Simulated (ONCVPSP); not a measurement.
Pu: excitation energies, all-electron against ONCV

Pu (Z = 94), optimised norm-conserving Vanderbilt (ONCV), made with ONCVPSP 4.0.1 (LDA (Perdew-Wang 92), scalar-relativistic). Core [Xe] 4f14 5d10, reference 5f5 6s2 6p6 6d1 7s2. Waves: 6s+7s: rc 2.65 bohr, ncon 4, nbas 8, qcut 3.4 1/bohr, 2 projectors; 6p: rc 1.65 bohr, ncon 5, nbas 8, qcut 3.9 1/bohr, 2 projectors, debl 3.4 Ha; 6d: rc 3.85 bohr, ncon 5, nbas 10, qcut 3.7 1/bohr, 1 projector; 5f: rc 1.45 bohr, ncon 4, nbas 8, qcut 11.2 1/bohr, 1 projector. Local part: polynomial inside 1.35 bohr (lpopt 5, dvloc0 3 Ha). Core correction: Teter function, fcfact 2.5, rcfact 1.4.

Energies are relative to the spin-unpolarised reference configuration 5f5 6s2 6p6 6d1 7s2; without spin polarisation the order of configurations can differ from experiment.

```
valence configuration  charge  ΔE all-electron (eV)  error AE − PS (meV)
  5f6 6s2 6p6 6d0 7s2       0                -1.805                 -100
  5f6 6s2 6p6 6d0 7s1      +1                 4.766                  -81
  5f6 6s2 6p6 6d0 7s0      +2                16.742                  -58
```

(1) What are ΔE and the potential's error for 5f5 6s2 6p6 6d1 7s1?

Levels in the configuration 5f5 6s2 6p6 6d1 7s1:

| level | all-electron (eV) | pseudo (eV) |
| --- | --- | --- |
| 5f | -11.607 | -11.635 |
| 6s | -58.582 | -58.616 |
| 6p | -31.156 | -31.154 |
| 6d | -8.133 | -8.129 |
| 7s | -9.881 | -9.884 |

Note: ghosts flagged at negative energy: s at -15.7 eV; GHOST(+) flagged for p at 136.6 eV. A true bound ghost makes a file unfit for plane-wave use.

## Answers

(1) ΔE = 7.155 eV all-electron; the error (AE − PS) is -5.5 meV.

The ONCVPSP run behind this took 7 s on one thread (processor not recorded).
